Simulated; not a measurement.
A set of 12 reactions (isomerisation), with CCSD(T)/CBS values in kJ/mol:

| reaction | ΔE |
| --- | --- |
| `O[SiH2][SiH]1CO1` → `[SiH3]C1O[SiH2]O1` | -11.7 |
| `C[O][Zn][Cl]` → `[OH][Zn][CH2]Cl` | 105.6 |
| `Cc1ccccc1` → `CC=C1C=CC=C1` | 133.7 |
| `COBF` → `CB(O)F` | -106.7 |
| `CSB(F)[SiH3]` → `C[SiH](F)BS` | -66.8 |
| `F[CH]1[O][AlH]1` → `O=[CH][AlH][F]` | -203.4 |
| `CC1CC1` → `C/C=C/C` | -34.1 |
| `O/C=C\F` → `CC(=O)F` | -130.9 |
| `CN[SiH](C)F` → `C[SiH2]C(N)F` | 279.1 |
| `OC([SiH3])O[SiH3]` → `CO[SiH2]O[SiH3]` | -293.8 |
| `O/C([SiH3])=C/[SiH3]` → `COC1[SiH2][SiH2]1` | 121.3 |
| `C=C(Cl)O[SiH3]` → `O/C=C/[SiH2]Cl` | -81.8 |

Program: an electronic-structure code. Geometries: PBE0-D4/def2-TZVP. ΔE: electronic, gas phase. CBS: MP2 limit from def2 TZ/QZ plus the TZ coupled-cluster correction, frozen cores. Double bonds are as drawn, so ΔE can hold a change between cis and trans. Functionals use def2-TZVPP. B3LYP here is the variant with VWN-RPA as its local correlation; programs differ in this. Scalar relativity is left out up to krypton. Each species was taken in one conformer, which may not be the lowest.

Problem. Give the mean, mean absolute and largest difference (level minus CCSD(T)/CBS, kJ/mol) for: PBE-D4, PBE0-D4, B3LYP-D4, B2PLYP, PBE, r2SCAN, B3LYP, HF/def2-TZVPP, MP2/def2-TZVPP, CCSD(T)/def2-TZVPP, MP2/def2-QZVPP, SCS-MP2/def2-QZVPP, HF/CBS(def2), CCSD/CBS(def2). (Estimate.)

Solution. The calculation gave: 
```csv
level,mean,mean absolute,largest
PBE-D4,3.1,15.0,34.1
PBE0-D4,2.5,11.0,-21.5
B3LYP-D4,1.6,5.2,-11.1
B2PLYP,0.2,3.6,-8.2
PBE,2.6,14.9,33.2
r2SCAN,2.1,8.4,20.8
B3LYP,0.7,4.8,-11.4
HF/def2-TZVPP,-2.3,19.0,41.8
MP2/def2-TZVPP,0.3,6.2,14.8
CCSD(T)/def2-TZVPP,-0.2,2.9,-5.9
MP2/def2-QZVPP,0.5,6.1,14.5
SCS-MP2/def2-QZVPP,-0.5,5.9,-11.4
HF/CBS(def2),-2.1,20.2,45.2
CCSD/CBS(def2),-0.6,2.7,-6.0
```

The largest T1 diagnostic in the set is 0.017, for `F[CH]1[O][AlH]1` (customary mark 0.02).

CCSD(T)/CBS is a level of theory with its own doubt, and the functionals carry their triple-zeta basis error, so these figures describe this set and don't rank the functionals.

Wall-clock times of runs on species here (6 to 15 atoms): PBE-D4/def2-TZVPP single point (24 runs), 1.1 to 12 s each on 2 to 4 threads, plus one NVIDIA H100 GPU for 2 of the runs; PBE0-D4/def2-TZVP vibrational analysis (17 runs), 36 s to 3.5 min each on 2 to 4 threads, plus one NVIDIA H100 GPU for 2 of the runs. They ran on various AMD EPYC, Arm Neoverse and Intel Xeon processors (where recorded). Some hosts and some GPUs were shared with other jobs. The program was a development build.
